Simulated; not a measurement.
The gradient vanishes at this geometry of WH6 (point group D2d).

```xyz
7

W      0.0000     0.0000     0.0000
H      0.0000     0.0000     1.7732
H      0.0000     0.0000    -1.7732
H      1.4235     0.0000     0.9234
H      0.0000     1.4235    -0.9234
H     -1.4235     0.0000     0.9234
H      0.0000    -1.4235    -0.9234
```
Charge 0, spin multiplicity 1.

Is this stationary point a minimum or a saddle point for CCSD(T)/def2-TZVP with def2 ECPs, restricted, no frozen orbitals as run? Give the evidence from the Hessian.

Saddle of order 2, 322i, 322i cm⁻¹. Vibrational wavenumbers (cm⁻¹): 322i, 322i, 392, 392, 696, 750 (the lowest ones). The lowest imaginary mode moves mainly H3, H4, H6. Stepping along the imaginary modes and relaxing lowers the energy by 0.093 eV: the bonds are kept, in a shape that is six-coordinate with largest angles of 140° and 140° (that point against this one: sorted bond angles differing by up to 40°), and the point group is then C2 (saddle of order 2, 791i, 228i cm⁻¹). Further pushes lead 1.29 eV lower still, to a minimum (same bonds, six-coordinate with largest angles of 120° and 120°; C5v). Frozen orbitals beyond the core potentials: 0. Spin–orbit coupling is left out, which matters for heavy atoms.
